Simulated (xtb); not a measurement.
H₄Al, charge +1, singlet, at a GFN2-xTB geometry of the parent state (such geometries of metal compounds can be far from the true shape) (a state made from the parent by changing its charge); GFN1-xTB (xtb).

Here is a job for xtb.
```
$ xtb mol.xyz --gfn 1 --chrg 1 --uhf 0 --json

# file mol.xyz
5

Al     0.00000000     0.00000000     0.00000000
H      1.18926445    -0.20785140     1.09178746
H     -1.18488180     0.90443151     0.65391954
H     -0.59986665    -1.45031671    -0.43161723
H      0.59548400     0.75373660    -1.31408978
```

Output, abridged:

```
   ID    Z sym.   atoms
    1   13 Al     1
    2    1 H      2-5

           -------------------------------------------------
          |                Calculation Setup                |
           -------------------------------------------------

           -------------------------------------------------
          |                 G F N 1 - x T B                 |
           -------------------------------------------------

          ...................................................
          :                      SETUP                      :
          :.................................................:
          :  # basis functions                  18          :
          :  # atomic orbitals                  17          :
          :  # shells                           11          :
          :  # electrons                         6          :
          :  # halogen bonds                     0          :
          :  max. iterations                   250          :
          :  Hamiltonian                  GFN1-xTB          :
          :  restarted?                      false          :
          :  GBSA solvation                  false          :
          :  PC potential                    false          :
          :  electronic temp.          300.0000000     K    :
          :  accuracy                    1.0000000          :
          :  -> integral cutoff          0.2500000E+02      :
          :  -> integral neglect         0.1000000E-07      :
          :  -> SCF convergence          0.1000000E-05 Eh   :
          :  -> wf. convergence          0.2000000E-04 e    :
          :  Broyden damping             0.4000000          :
          :  net charge                          1          :
          :  unpaired electrons                  0          :
          ...................................................

 iter      E             dE          RMSdq      gap      omega  full diag
   1     -2.7619443 -0.276194E+01  0.330E+00    0.00       0.0  T
   2     -2.7705279 -0.858363E-02  0.155E+00    0.00       1.0  T
   3     -2.7708799 -0.352004E-03  0.432E-01    0.00       1.0  T
   4     -2.7709672 -0.872959E-04  0.846E-02    0.00       1.0  T
   5     -2.7709902 -0.229909E-04  0.132E-02    0.00       3.4  T
   6     -2.7709913 -0.113206E-05  0.345E-03    0.00      13.0  T
   7     -2.7709913 -0.435072E-07  0.608E-04    0.00      73.5  T
   8     -2.7709913  0.265115E-08  0.727E-04    0.00      61.5  T
   9     -2.7709913 -0.367990E-08  0.376E-05    0.00    1188.4  T
  10     -2.7709913 -0.484146E-11  0.574E-08    0.00  100000.0  T

   *** convergence criteria satisfied after 10 iterations ***

         :::::::::::::::::::::::::::::::::::::::::::::::::::::
         ::                     SUMMARY                     ::
         :::::::::::::::::::::::::::::::::::::::::::::::::::::
         :: total energy              -2.761220012957 Eh    ::
         :: gradient norm              0.012367827890 Eh/a0 ::
         :: HOMO-LUMO gap              0.000000004725 eV    ::
         ::.................................................::
         :: SCC energy                -2.770991349723 Eh    ::
         :: -> electrostatic           0.120674356830 Eh    ::
         :: repulsion energy           0.010382541952 Eh    ::
         :: dispersion energy         -0.000611205185 Eh    ::
         :: halogen bond corr.         0.000000000000 Eh    ::
         :: add. restraining           0.000000000000 Eh    ::
         :: total charge               1.000000000000 e     ::
         :::::::::::::::::::::::::::::::::::::::::::::::::::::

           -------------------------------------------------
          |                Property Printout                |
           -------------------------------------------------

    * Orbital Energies and Occupations

         #    Occupation            Energy/Eh            Energy/eV
      -------------------------------------------------------------
         1        2.0000           -0.7820701             -21.2812
         2        1.3333           -0.6999615             -19.0469
         3        1.3333           -0.6999615             -19.0469 (HOMO)
         4        1.3333           -0.6999615             -19.0469 (LUMO)
         5                         -0.3389868              -9.2243
         6                         -0.3389868              -9.2243
         7                         -0.3389868              -9.2243
         8                         -0.3236568              -8.8072
         9                         -0.3236568              -8.8072
        10                         -0.3142242              -8.5505
        11                         -0.3085885              -8.3971
        12                         -0.3085885              -8.3971
        13                         -0.3085885              -8.3971
        14                         -0.2483597              -6.7582
       ...                                ...                  ...
        17                          0.6110426              16.6273
      -------------------------------------------------------------
                  HL-Gap            0.0000000 Eh            0.0000 eV
             Fermi-level           -0.6993030 Eh          -19.0290 eV

  Mulliken/CM5 charges         n(s)   n(p)   n(d)
     1Al    0.56531  0.30078   1.229  1.076  0.129
     2H     0.10867  0.17481   0.891  0.000  0.000
     3H     0.10867  0.17481   0.891  0.000  0.000
     4H     0.10867  0.17481   0.891  0.000  0.000
     5H     0.10867  0.17481   0.891  0.000  0.000

Wiberg/Mayer (AO) data.
largest (>0.10) Wiberg bond orders for each atom

 ---------------------------------------------------------------------------
     #   Z sym  total        # sym  WBO       # sym  WBO       # sym  WBO
 ---------------------------------------------------------------------------
     1  13 Al   2.070 --     3 H    0.518     5 H    0.518     2 H    0.518
                             4 H    0.518
     2   1 H    0.523 --     1 Al   0.518
     3   1 H    0.523 --     1 Al   0.518
     4   1 H    0.523 --     1 Al   0.518
     5   1 H    0.523 --     1 Al   0.518
 ---------------------------------------------------------------------------

Topologies differ in total number of bonds
Writing topology from bond orders to xtbtopo.mol

 dipole moment from electron density (au)
     X       Y       Z
   0.0000  -0.0000   0.0000  total (Debye):    0.000

           -------------------------------------------------
          | TOTAL ENERGY               -2.761220012957 Eh   |
          | GRADIENT NORM               0.012367827890 Eh/α |
          | HOMO-LUMO GAP               0.000000004725 eV   |
           -------------------------------------------------

normal termination of xtb
```
